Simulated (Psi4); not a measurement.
isotetrasilane (H10Si4), singlet, at a GFN2-xTB geometry; WB97X/STO-3G (Psi4).

A correct input:

Here is a job for Psi4.
```
memory 2 GB

molecule {
0 1
Si   -0.01394313    2.09614472   -0.79913652
Si    0.04558500    0.14517732    0.46898895
Si    1.91744944   -1.16426879    0.02240857
Si   -1.94350764   -1.05927062    0.36518505
H     1.20137455    2.90488590   -0.67825699
H    -0.16176468    1.78520261   -2.22362805
H    -1.12917524    2.98053605   -0.45309522
H     0.18280575    0.58219256    1.88074744
H     3.18280585   -0.44523778    0.18824825
H     1.89596136   -1.64599453   -1.36149566
H     2.00972012   -2.35449961    0.87123596
H    -1.95871071   -2.23300110    1.24140469
H    -3.12199303   -0.26661890    0.72371910
H    -2.17919530   -1.55642221   -0.99312418
}

set {
  basis sto-3g
}

energy('wb97x')
print_variables()
```

It converges to -1150.56045 Eh.

Edit:
```diff
 set {
-  basis sto-3g
+  basis st-3g
 }
```

Question: What does the program do after this edit?

Answer: The basis name is misspelt as st-3g. The program stops before any SCF cycle: `psi4.driver.qcdb.exceptions.BasisSetNotFound: BasisSet::construct: Unable to find a basis set for atom 1 for key BASIS among:`.

Edit:
```diff
+H    -3.12199303   -0.26661890    0.72371910
```

Question: What happens when this is run?

Answer: The line of atom 13 was pasted twice. The program stops before any SCF cycle: `qcelemental.exceptions.ValidationError: Following atoms are too close: [(12, np.int64(13), np.float64(0.0))]`.

Edit:
```diff
-H    -3.12199303   -0.26661890    0.72371910
+H    -3,12199303   -0.26661890    0.72371910
```

Question: Predict the outcome of the edited job.

Answer: A coordinate of atom 13 has a decimal comma. The program stops before any SCF cycle: `qcelemental.exceptions.MoleculeFormatError: Unprocessable Molecule remnants under [psi4, xyz, xyz+, psi4+]:`.

Edit:
```diff
   basis sto-3g
+  docc [34, 1]
 }
```

Question: Predict the outcome of the edited job.

Answer: docc doesn't fit the electrons and irreps. The program stops before any SCF cycle: `Fatal Error: Input DOCC array has the wrong dimensions`.
